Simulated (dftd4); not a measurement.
C₄H₁₀B, charge +1, singlet, geometry from GFN2-xTB (a state made from the parent by changing its charge); D4 for b97d run with dftd4.

The dftd4 input:
```
$ dftd4 mol.xyz --func b97d --charge 1 --json dftd4.json --noedisp

# file mol.xyz
15

C      2.55840311    -0.08190363     0.34384352
C      1.34315519     0.10616801    -0.61063725
B     -0.00011712     0.05046448     0.00459779
C     -1.34337347    -0.01211733     0.61920615
C     -2.55814294    -0.03019330    -0.35405660
H      2.51946578    -1.04999294     0.83293452
H      3.47399174    -0.02242323    -0.23611446
H      2.57696127     0.69404291     1.10247809
H      1.48421289     1.06484087    -1.13195601
H      1.42909721    -0.65663692    -1.39929876
H     -1.48862428     0.83589983     1.30513126
H     -1.42547220    -0.90527514     1.25699397
H     -3.47375237    -0.08071644     0.22671747
H     -2.51495455    -0.89376601    -1.01002913
H     -2.58059119     0.86998213    -0.95998079
```

It wrote (shortened):

```
                    ____  _____ _____     ____  _  _
      -------------|  _ \|  ___|_   _|---|  _ \| || |------------
     |             | | | | |_    | | ___ | | | | || |_           |
     |             | |_| |  _|   | ||___|| |_| |__   _|          |
     |             |____/|_|     |_|     |____/   |_|            |
     |             ===================================           |
     |            E. Caldeweyher, S. Ehlert & S. Grimme          |
     |          Mulliken Center for Theoretical Chemistry        |
     |                    University of Bonn                     |
      -----------------------------------------------------------

Rational (Becke-Johnson) damping: b97d-D4-ATM
---------------------
  s6         1.0000
  s8         1.6946
  s9         1.0000
  a1         0.2890
  a2         4.1341
 alp        16.0000
--------------------

Dispersion energy:      -3.1108039373489E-02 Eh

[Info] JSON dump of results written to 'dftd4.json'
```
